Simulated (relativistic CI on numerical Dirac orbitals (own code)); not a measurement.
## Energy levels of Es V

Method of calculation: Dirac-Coulomb-Breit CI, KLI orbitals optimised for each configuration, model QED (radiative potential, 1s self-energy scaled to tabulated hydrogen-like ionisation energies), valence Slater integrals scaled by 0.75 (own radial code, finite nucleus).

Configurations in the expansion (outside the closed core [Rn]): 5f9.

The lowest level is 5f9 6H°_15/2, with 62 % of that term; Hund's rules for 5f9 give 6H° with J = 15/2, in agreement.

```csv
No.,Configuration,Term,J,E (cm⁻¹),%,Next component (%),Lifetime (s),jj configuration (%)
1,5f9,6H°,15/2,0.0,62,28 4I°,,5f7/2^3 (70)
2,5f9,4F°,9/2,7024.8,42,23 6F°,,5f7/2^3 (78)
3,5f9,6F°,11/2,7661.6,35,34 4G°,1.33e+03,5f7/2^3 (64)
4,5f9,6H°,13/2,9784.1,79,16 4I°,2.50e-02,5f5/2^5 5f7/2^4 (78)
5,5f9,4D°,3/2,12716.0,32,22 2P°,,5f7/2^3 (83)
6,5f9,6F°,11/2,13869.7,40,34 6H°,9.71e-02,5f5/2^5 5f7/2^4 (70)
7,5f9,6H°,9/2,15244.5,41,25 6F°,4.03e-02,5f5/2^5 5f7/2^4 (73)
8,5f9,6F°,7/2,15639.7,55,26 4F°,3.90e-02,5f5/2^5 5f7/2^4 (73)
9,5f9,2K°,15/2,16115.7,25,24 6H°,1.65e-02,5f5/2^5 5f7/2^4 (62)
10,5f9,6H°,7/2,16467.2,41,29 4G°,1.45e-01,5f5/2^5 5f7/2^4 (44)
11,5f9,6H°,5/2,17128.2,22,21 4G°,1.62e+00,5f7/2^3 (44)
12,5f9,6F°,5/2,19149.2,45,21 4D°,1.15e-01,5f5/2^5 5f7/2^4 (68)
13,5f9,6F°,1/2,19265.0,46,43 4D°,5.55e-02,5f5/2^5 5f7/2^4 (82)
14,5f9,4K°,17/2,21164.8,47,25 4L°,8.86e-02,5f5/2^5 5f7/2^4 (99)
15,5f9,4M°,21/2,22131.2,72,25 2N°,,5f5/2^5 5f7/2^4 (89)
16,5f9,4L°,19/2,22647.6,52,26 4M°,2.53e+01,5f5/2^5 5f7/2^4 (93)
17,5f9,4P°,5/2,24040.3,35,25 6P°,4.79e-02,5f5/2^5 5f7/2^4 (52)
18,5f9,4I°,13/2,24565.1,27,24 4K°,1.94e-02,5f5/2^5 5f7/2^4 (80)
19,5f9,6H°,11/2,25149.0,43,24 4G°,7.31e-03,5f5/2^4 5f7/2^5 (62)
20,5f9,6H°,9/2,25275.1,31,29 6F°,1.25e-02,5f5/2^4 5f7/2^5 (48)
21,5f9,6F°,3/2,26119.9,36,28 4P°,2.65e-02,5f5/2^5 5f7/2^4 (53)
22,5f9,4I°,11/2,26436.6,28,25 4G°,1.91e-02,5f5/2^5 5f7/2^4 (68)
23,5f9,4D°,7/2,26470.8,33,26 6P°,2.24e-02,5f5/2^5 5f7/2^4 (45)
24,5f9,4F°,9/2,28063.3,35,15 2H°,1.29e-02,5f5/2^5 5f7/2^4 (53)
25,5f9,4K°,15/2,28804.4,26,22 2K°,7.09e-02,5f5/2^5 5f7/2^4 (75)
26,5f9,4I°,9/2,29655.8,29,26 2H°,6.75e-02,5f5/2^5 5f7/2^4 (77)
27,5f9,4F°,3/2,30519.1,43,26 2D°,1.77e-02,5f5/2^5 5f7/2^4 (64)
28,5f9,4G°,7/2,30841.4,35,17 4H°,5.09e-02,5f5/2^5 5f7/2^4 (71)
29,5f9,4I°,15/2,31172.1,33,22 4M°,9.12e-03,5f5/2^4 5f7/2^5 (79)
30,5f9,4F°,5/2,31519.2,35,25 4G°,1.73e-02,5f5/2^5 5f7/2^4 (56)
31,5f9,4H°,11/2,32213.7,38,25 4G°,4.71e-02,5f5/2^5 5f7/2^4 (57)
32,5f9,2F°,5/2,32635.4,25,21 4D°,1.49e-02,5f5/2^5 5f7/2^4 (48)
33,5f9,2F°,7/2,32717.1,43,25 6F°,8.74e-03,5f5/2^4 5f7/2^5 (59)
34,5f9,4H°,13/2,32792.8,29,22 2I°,1.28e-02,5f5/2^4 5f7/2^5 (48)
35,5f9,4M°,17/2,33348.4,55,31 4K°,3.18e-02,5f5/2^4 5f7/2^5 (84)
36,5f9,2D°,3/2,33452.5,28,20 2P°,2.10e-02,5f5/2^5 5f7/2^4 (57)
37,5f9,4M°,19/2,34481.2,66,21 4L°,2.19e-02,5f5/2^4 5f7/2^5 (93)
38,5f9,4L°,17/2,35046.4,49,24 2L°,3.00e-02,5f5/2^4 5f7/2^5 (65)
39,5f9,4K°,13/2,35123.2,29,25 2I°,2.44e-02,5f5/2^5 5f7/2^4 (62)
40,5f9,4P°,1/2,35292.5,61,27 6F°,1.15e-02,5f5/2^4 5f7/2^5 (71)
41,5f9,6P°,5/2,35492.6,32,19 6H°,1.01e-02,5f5/2^4 5f7/2^5 (55)
42,5f9,6P°,7/2,35546.6,46,19 4F°,1.73e-02,5f5/2^4 5f7/2^5 (61)
43,5f9,4G°,11/2,36011.3,27,24 4I°,1.05e-02,5f5/2^4 5f7/2^5 (60)
44,5f9,4G°,9/2,37107.3,27,22 4H°,1.19e-02,5f5/2^5 5f7/2^4 (46)
45,5f9,4L°,13/2,37917.9,43,25 4I°,1.73e-02,5f5/2^4 5f7/2^5 (65)
```

Energies count from the lowest computed level; ° marks odd parity; lifetimes are radiative, by E1, M1, E2, M2 decay to levels of this space only; some are left blank where a channel outside the calculation adds to the decay or the decay crosses a small, uncertain gap. Filled j subshells are mostly left out of the jj labels.

The mean weight of the leading LS term, summed over parents, in these 45 levels is 40 %, and that of the leading jj configuration (from the same eigenvectors) 66 %, so jj coupling describes them better and the LS labels are nominal.

One configuration and one scale for all Slater integrals: terms of lower spin can come out thousands of cm⁻¹ low, and their order can be wrong.

LS names give the leading component of a level, which can be under half, so a name can repeat, a term be missing and a line seem to break the LS rules.

The run behind this needed 0.15 s of wall time on one thread (processor not recorded).
